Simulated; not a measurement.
Input:

Input:
```yaml
crystal:
  periodic: [false, false, false]
  atoms:
    - {symbol: W, position_ang: [-0.01321607, -0.01344102, -0.01128734]}
    - {symbol: O, position_ang: [1.53869987, -0.34584914, -0.70316256]}
    - {symbol: O, position_ang: [-0.51099248, -0.83304027, 1.43029251]}
    - {symbol: O, position_ang: [-1.04414564, 1.17738881, -0.73071045]}
basis:
  gaussian:
    orbitals: def2-TZVP
hamiltonian:
  xc: b3lyp
  dispersion: d3bj
relax: {f_tol: 0.002, max_steps: 150}
```

Q: Which total energy does the run end on?

A: -292.97281 Eh (B3LYP-D3(BJ)/def2-TZVP). The basis has 133 functions. The run takes roughly 27 core-seconds.
